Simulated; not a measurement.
`C[O][ZnH]` + `C[SiH2]O` → `C[SiH2][O][ZnH]` + CH₃OH  (ligand exchange at a Zn–O bond)

Isolated molecules relaxed with PBE0-D4/def2-TZVP; ΔE leaves out vibrations. CCSD(T)/CBS adds triple-zeta CCSD(T) − MP2 to the extrapolated MP2 energy (def2 sets, frozen cores). This one scheme is used for every species. DFT in def2-TZVPP. HSE06 is defined as in plane-wave codes. Scalar relativity is left out up to krypton. Each species was taken in one conformer, which may not be the lowest.

`C[O][ZnH]`:

Cartesian coordinates in Å:
```
C 0.695 -0.781 0.088
O -0.039 0.092 -0.716
Zn -1.197 1.354 -0.272
H 1.303 -1.432 -0.551
H 0.056 -1.433 0.702
H 1.382 -0.258 0.767
H -2.201 2.457 -0.018
```

`C[SiH2]O`:

Cartesian coordinates in Å:
```
C 0.744 0.564 -0.710
Si -0.687 -0.315 0.098
O -0.230 -1.182 1.427
H 0.406 1.087 -1.610
H 1.524 -0.144 -1.001
H 1.187 1.306 -0.041
H -1.275 -1.314 -0.827
H -1.726 0.691 0.465
H 0.057 -0.695 2.200
```

`C[SiH2][O][ZnH]`:

```xyz
10

C    -0.414   -1.138   -1.302
Si   -0.035    0.468   -0.439
O     0.297    0.205    1.128
Zn    0.689    0.906    2.698
H    -0.637   -0.960   -2.358
H     0.436   -1.822   -1.245
H    -1.279   -1.629   -0.850
H    -1.204    1.391   -0.581
H     1.123    1.128   -1.117
H     1.025    1.450    4.066
```

CH₃OH:

```xyz
6

C    -0.210   -0.281    0.063
O     0.212    0.908   -0.566
H    -1.143   -0.581   -0.413
H    -0.404   -0.141    1.134
H     0.513   -1.097   -0.059
H     1.033    1.193   -0.160
```

```
             level  ΔE (kJ/mol)  difference from CCSD(T)/CBS
            PBE-D4        -29.5                          8.3
         r2SCAN-D4        -33.1                          4.7
           PBE0-D4        -34.4                          3.4
          HSE06-D4        -34.4                          3.4
          BHLYP-D4        -39.3                         -1.5
      CAM-B3LYP-D4        -35.2                          2.6
          PBE-QIDH        -37.3                          0.5
            r2SCAN        -32.7                          5.1
             BHLYP        -37.2                          0.6
         CAM-B3LYP        -34.0                          3.8
RPA@PBE/def2-TZVPP        -37.7                          0.1
       HF/def2-SVP        -47.5                         -9.7
  CCSD(T)/def2-SVP        -44.2                         -6.4
SCS-MP2/def2-TZVPP        -38.9                         -1.1
      HF/CBS(def2)        -43.7                         -5.9
     MP2/CBS(def2)        -37.4                          0.4
       CCSD(T)/CBS        -37.8                            0
```

Largest T1 diagnostic among the species: 0.017.

From r2SCAN to r2SCAN0 (25 % exact exchange), in def2-TZVPP and without D4, ΔE moves by −3.2 kJ/mol. Leaving LDA and LC-ωPBE aside and taking each functional with its dispersion term where it has one, the values spread over 9.8 kJ/mol, from BHLYP-D4 to PBE-D4.

Wall times of runs on species here (6 to 10 atoms): PBE0-D4/def2-TZVPP single point (4 runs), 1.2 to 4.6 s each on 2 threads; CCSD(T)/def2-SVP single point (2 runs), 0.55 to 4.7 s each on 2 threads; BHLYP-D4/def2-TZVPP single point (4 runs), 1.3 to 6.5 s each on 2 threads; B3LYP-D4/def2-TZVPP single point (4 runs), 1.6 to 7.5 s each on 2 threads; PBE0-D4/def2-TZVP relaxation (4 runs), 6 to 55 s each on 2 threads, plus one NVIDIA H100 GPU for one of the runs; PBE0-D4/def2-TZVP vibrational analysis (4 runs), 29 s to 2.3 min each on 2 threads, plus one NVIDIA H100 GPU for one of the runs. The processor was AMD EPYC 7R13 (where recorded). Some hosts and some GPUs were shared, so the times are rough. The program was a development build.
